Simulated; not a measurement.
U3+, configuration [Rn] 5f3.

Method: non-relativistic Kohn-Sham, PBE, spin-unpolarised, spherical densities, point nucleus; relativity is left out, which matters for an element this heavy; computed with a radial shooting solver on a logarithmic mesh with Libxc functionals.

Energy parts (hartree):
| part | energy |
|---|---|
| total | -25667.1261 |
| kinetic | 25661.9914 |
| electron-nucleus | -60813.3128 |
| Hartree | 9918.7013 |
| exchange-correlation | -434.5061 |

Orbitals (lengths in bohr, moments of r in powers of bohr; r(90%) holds 90 % of the orbital's charge):
\begin{tabular}{lrrrr}
orbital & occ. & eigenvalue (hartree) & <r> & r(90%) \\ \hline
1s & 2 & -3692.378 & 0.01644 & 0.0292 \\
2s & 2 & -640.8881 & 0.06880 & 0.105 \\
2p & 6 & -620.0560 & 0.05801 & 0.0935 \\
3s & 2 & -161.9967 & 0.1713 & 0.249 \\
3p & 6 & -151.8136 & 0.1625 & 0.241 \\
3d & 10 & -132.7930 & 0.1408 & 0.217 \\
4s & 2 & -41.39044 & 0.3657 & 0.520 \\
4p & 6 & -36.69483 & 0.3651 & 0.525 \\
4d & 10 & -27.94387 & 0.3615 & 0.533 \\
4f & 14 & -15.82963 & 0.3487 & 0.538 \\
5s & 2 & -9.64507 & 0.7564 & 1.06 \\
5p & 6 & -7.83404 & 0.7891 & 1.12 \\
5d & 10 & -4.67621 & 0.8792 & 1.28 \\
5f & 3 & -1.16389 & 1.279 & 2.01 \\
6s & 2 & -2.11653 & 1.671 & 2.36 \\
6p & 6 & -1.60343 & 1.857 & 2.65 \\
\end{tabular}

The highest occupied level is 5f at -31.671 eV. The electron density at the nucleus is 5.621e+05 e/bohr^3. For comparison, the ionisation energy in NIST's Atomic Spectra Database is 37 eV (measured). In exact Kohn-Sham theory the highest level is minus the ionisation energy, but local and semilocal functionals leave it too shallow, through self-interaction and a potential that decays too fast; potentials with the right tail come closer. Virial ratio -V/T = 2.00020.

Beside tabulated values, note that spin-unpolarised runs miss the spin-polarisation part of the exchange energy of open shells.

The calculation behind this needed 0.23 s (wall time) on one thread (processor not recorded).
